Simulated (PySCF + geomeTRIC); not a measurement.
Species: CH3BCl, SMILES `C[B]Cl` (charge 0, multiplicity 2).

Question: Give a relaxed geometry from ωB97X-D3(BJ)/def2-TZVP in PySCF + geomeTRIC.

Answer: Several could match; the one computed here: the end point of this relaxation (other conformers can exist; outside a Z-matrix the atoms follow the SMILES, hydrogens last).
Cartesian coordinates (Å) in one orientation:
```xyz
6

C     -0.547    -0.021    -0.062
B      0.887    -0.593    -0.241
Cl     2.340     0.206     0.262
H     -0.590     1.012    -0.425
H     -0.765     0.012     1.014
H     -1.321    -0.611    -0.552
```
